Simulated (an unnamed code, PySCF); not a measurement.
Positional isomers: styrene silyl+vinyl. Isolated molecules, 0 K electronic values unless said otherwise. One relaxed conformer stands for each flexible species; it need not be the lowest. Strings in code marks are SMILES.

Quantity: electronic energy of isomers of C10H12Si relative to `C=C/C=C/c1ccc([SiH3])cc1` (C–C–C–C torsion 180°, C–C–C–C torsion -2°), in kcal/mol. The restricted reference of `C=C/C([SiH3])=C\c1ccccc1`, `C=C/C=C(\[SiH3])c1ccccc1`, `C=C/C=C/c1ccc([SiH3])cc1`, `C=C/C=C\c1ccc([SiH3])cc1`, `C=C/C=C/c1cccc([SiH3])c1` and `C=C/C=C\c1cccc([SiH3])c1` is unstable towards unrestricted orbitals.

Level 1: B3LYP/3-21G // B3LYP-D3(BJ)/def2-SVP (PySCF)
Level 2: BP86/6-31G* // B3LYP-D3(BJ)/def2-SVP (PySCF)
Level 3: HF/6-31G* // B3LYP-D3(BJ)/def2-SVP (PySCF)
Level 4: HF/cc-pVDZ // B3LYP-D3(BJ)/def2-SVP (unnamed code)

```tsv
species	level 1	level 2	level 3	level 4
`C=C/C=C(\[SiH3])c1ccccc1` (C–C–C–C torsion -178°, Si–C–C–C torsion -142°)	3.13	3.72	4.12	4.33
`C=C/C=C/c1cccc([SiH3])c1` (C–C–C–C torsion -180°, C–C–C–C torsion 1°)	0.23	0.29	0.29	0.27
`C=C/C([SiH3])=C\c1ccccc1` (C–C–C–Si torsion -18°, C–C–C–C torsion 148°)	3.60	4.26	4.06	4.35
`C=C/C=C\c1ccc([SiH3])cc1` (C–C–C–C torsion 175°, C–C–C–C torsion 148°)	3.00	3.40	3.00	3.28
`C=C/C=C\c1cccc([SiH3])c1` (C–C–C–C torsion -175°, C–C–C–C torsion -146°)	3.16	3.72	3.20	3.49
```
